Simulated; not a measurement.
The numbers below are computed, except where a source is named.
Db, configuration [Rn] 5f14 6d3 7s2 (the NIST ground configuration). Code: a radial shooting solver on a logarithmic mesh with Libxc functionals. Model: non-relativistic Kohn-Sham, LDA (Slater exchange, Perdew-Zunger correlation), spin-polarised, spherical densities, point nucleus; open shells are filled with parallel spins first (spin-orbit coupling, left out, can overturn this in heavy ions); relativity is left out, which matters for an element this heavy.

Normalised radial functions P(r) = r R(r), r in bohr:

r	6p up	7s down
0.0009117	0.0010	0.0103
0.001485	0.0025	0.0157
0.002419	0.0062	0.0230
0.003941	0.0152	0.0314
0.006421	0.0352	0.0372
0.01038	0.0739	0.0325
0.0169	0.1347	0.0062
0.02754	0.1822	-0.0398
0.04486	0.1088	-0.0570
0.07308	-0.1447	0.0204
0.119	-0.2138	0.0800
0.1939	0.2430	-0.0701
0.3134	0.1421	-0.0464
0.5106	-0.5053	0.1611
0.8318	0.2665	-0.1414
1.355	0.9636	-0.1761
2.207	0.5009	0.3384
3.596	0.0782	0.5616
5.858	0.0027	0.3085
9.467	0.0000	0.0587

6p up: eigenvalue -33.612 eV, 4 radial nodes at r = 0.0568, 0.154, 0.343, 0.746 bohr, <r> = 1.53 bohr, 90 % of the charge inside 2.20 bohr. 7s down: eigenvalue -3.988 eV, 6 radial nodes at r = 0.0182, 0.0668, 0.162, 0.341, 0.701, 1.63 bohr, <r> = 4.04 bohr, 90 % of the charge inside 5.96 bohr.

The run behind this took 0.38 s on one thread (processor not recorded).
